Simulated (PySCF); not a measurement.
B3LYP on Po⁻ (polonium, charge -1), [Xe] 4f14 5d10 6s2 6p5, 2P determinant. Calculation: PySCF 2.14, in aug-cc-pV5Z-PP with ECP60MDF; a scalar-relativistic core potential.

```
cycle= 1 E= -237.948010997964  delta_E= -0.00949  |g|= 0.021  |ddm|= 0.551
cycle= 2 E= -237.948086670511  delta_E= -7.57e-05  |g|= 0.0206  |ddm|= 0.0845
cycle= 3 E= -237.948281080522  delta_E= -0.000194  |g|= 0.00262  |ddm|= 0.0559
cycle= 4 E= -237.948284818168  delta_E= -3.74e-06  |g|= 0.000316  |ddm|= 0.00611
cycle= 5 E= -237.948285056538  delta_E= -2.38e-07  |g|= 5.5e-05  |ddm|= 0.00178
cycle= 6 E= -237.948285065644  delta_E= -9.11e-09  |g|= 2.57e-05  |ddm|= 0.000451
cycle= 7 E= -237.948285066337  delta_E= -6.93e-10  |g|= 2.06e-06  |ddm|= 8.52e-05
converged SCF energy = -237.948285066337  <S^2> = 0.75318242  2S+1 = 2.0031799
```

Highest occupied orbital energy: 0.046 eV; ⟨L²⟩ = 2.03; populations by l: s 4.00, p 11.00, d 10.00, f 0.00.

Task: Can this result be used?

Result: With care. The calculation finished and met its thresholds. Energies and moments cover only the electrons outside the core potential. Spin-orbit coupling, absent here, splits the open shell strongly. At B3LYP the highest occupied level has a positive energy, so only the finite basis holds that electron; in a semilocal or global hybrid functional this comes from self-interaction and does not mean that the real anion is unbound.

Timing: the PySCF run behind this needed 4.5 s (wall time) on 2 threads of Arm Neoverse V1. The host was shared with other jobs. Work shared with other runs, such as the integrals, isn't counted.
